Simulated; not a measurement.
C2H, charge -1, singlet, geometry from GFN2-xTB (a gas-phase anion).

Input for the program:
Input:
```yaml
crystal:
  periodic: [false, false, false]
  atoms:
    - {symbol: C, position_ang: [-0.00000000, -0.00000000, -0.47996454]}
    - {symbol: C, position_ang: [0.00000000, 0.00000000, 0.74605881]}
    - {symbol: H, position_ang: [-0.00000000, -0.00000000, -1.59656562]}
basis:
  gaussian:
    orbitals: aug-cc-pVDZ
hamiltonian:
  xc: b3lyp
total_charge: -1
```

Question: What does this run give for the number of basis functions, total energy?

Answer: 
```
Quantity                        Result
-------------------------  -----------
number of basis functions           55
total energy               -76.7294 Eh
```
